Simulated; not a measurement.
These are the eigenvalues of the occupied orbitals of an atom or ion with whole-number occupations (hartree). All-electron calculation, scalar-relativistic Kohn-Sham, PBEsol, spin-unpolarised, spherical densities, finite nucleus; Fermi nuclear charge, rms radius of each element as measured or else 0.836 A^(1/3) + 0.57 fm. Program: a radial shooting solver on a logarithmic mesh with Libxc functionals.

1s: -6241.130
2s: -1243.061
2p: -963.8023
3s: -329.1436
3p: -254.0741
3d: -203.8690
4s: -91.81605
4p: -67.46666
4d: -48.34205
4f: -29.90429
5s: -23.02586
5p: -15.02276
5d: -8.21292
6s: -4.14211
6p: -2.09032
5f: -1.94771
6d: -0.48928
7s: -0.47898
7p: -0.14551

Which element is it, and in what charge state? The configuration may be excited.

Answer. Z = 107, bohrium, charge 0: Bh in [Rn] 5f13 6d3 7s2 7p3. The list shows which subshells hold electrons but not how many an open one holds; the 1s level, -6241.1 hartree, gives Z - s = 111.7 by -(Z - s)^2/2, which with screening and relativity narrows Z to a few neighbours, and the depths of the outer levels then fix element, charge and occupations together.

Run time: the run behind this took 0.1 s of wall time on one thread (processor not recorded).
